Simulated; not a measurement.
Reactions of `CO[Si](O)([SiH3])Cl`.

Isolated molecules relaxed with PBE0-D4/def2-TZVP; ΔE leaves out vibrations. CCSD(T)/CBS is the MP2 limit (def2-TZVPP, def2-QZVPP) plus CCSD(T) − MP2 in def2-TZVPP, frozen cores. This one scheme is used for every species. DFT in def2-TZVPP. No spin–orbit coupling; open shells (•) take unrestricted orbitals. For Br outer-core shells are correlated without core-valence functions, which leaves a few kJ/mol of doubt a bond. Scalar relativity is left out up to krypton. One conformer a species, not always the lowest.

```tsv
reaction	CCSD(T)/CBS(def2) (kJ/mol)
`CO[Si](O)([SiH3])Cl` → `C[O]`• + `O[Si]([SiH3])Cl`•	?
`CO[Si](O)([SiH3])Cl` + CH₄ → `C[Si](O)([SiH3])Cl` + CH₃OH	115
`CO[Si](O)([SiH3])Cl` + `C=N[SiH2]N` → `C=N[SiH2]N[SiH3]` + `CO[SiH](O)Cl`	-60
`CO[Si](O)([SiH3])Cl` + HBr → `O[Si]([SiH3])(Cl)Br` + CH₃OH	?
`CO[Si](O)([SiH3])Cl` → `CO[SiH3]` + `O[Si]Cl`	161
`CO[Si](O)([SiH3])Cl` + CH₄ → `CO[Si](C)(O)Cl` + SiH₄	?
`CO[Si](O)([SiH3])Cl` + NH₃ → `CO[Si](N)(O)[SiH3]` + HCl	47
`CO[Si](O)([SiH3])Cl` + HCl → `CO[Si](O)(Cl)Cl` + SiH₄	-107
`CO[Si](O)([SiH3])Cl` → `CO[Si]Cl` + silanol	157
`CO[Si](O)([SiH3])Cl` + HBr → `CO[Si](O)(Cl)Br` + SiH₄	-103
```

Question: Fill in the missing values. (Estimate.)

Answer: Computed: `CO[Si](O)([SiH3])Cl` → `C[O]`• + `O[Si]([SiH3])Cl`•: +514.4 kJ/mol; `CO[Si](O)([SiH3])Cl` + HBr → `O[Si]([SiH3])(Cl)Br` + CH₃OH: +12.0 kJ/mol; `CO[Si](O)([SiH3])Cl` + CH₄ → `CO[Si](C)(O)Cl` + SiH₄: -13.2 kJ/mol.

Largest T1 diagnostic: 0.019, for `C[O]`•.

Wall-clock times of runs on species here (2 to 15 atoms): PBE0-D4/def2-TZVPP single point (22 runs), 0.2 to 13 s each on 2 to 4 threads, plus one NVIDIA H100 GPU for 5 of the runs; PBE0-D4/def2-TZVP vibrational analysis (16 runs), 1.5 s to 4.7 min each on 2 to 4 threads. They ran on various AMD EPYC, Arm Neoverse and Intel Xeon processors (where recorded). Some hosts and some GPUs were shared with other jobs. The program was a development build.
